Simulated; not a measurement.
The numbers below are computed, except where a source is named.
Kinetic energies: the exact non-interacting value of the Kohn-Sham orbitals and orbital-free approximations, in hartree. Species: N5+ [He]; Rf3+ [Rn] 5f14 7s1. Level of theory: non-relativistic Kohn-Sham, LDA (Slater exchange, Perdew-Wang correlation), spin-polarised, spherical densities, point nucleus (a radial shooting solver on a logarithmic mesh with Libxc functionals). Every spin shell is full or empty, so the densities are truly spherical. Functionals are evaluated on that one density, not self-consistently.

functional	N5+	Rf3+
exact	44.2055	34320.1
Thomas-Fermi	40.294	32868
von Weizsacker	44.206	11113
TF + vW	84.499	43982
TF + vW/9	45.206	34103
APBEK	44.940	34338
revAPBEK	45.333	34379
Perdew 92	45.215	34106
Thakkar	45.098	34031
Pearson	42.992	34060
LKT	71.577	39268
PG1	68.307	38167
DePristo-Kress	45.255	34252
Ernzerhof	46.884	34166

Cost: of two timed runs behind this, the shorter needed 0.05 s of wall time and the longer 0.32 s, on one thread (processor not recorded).
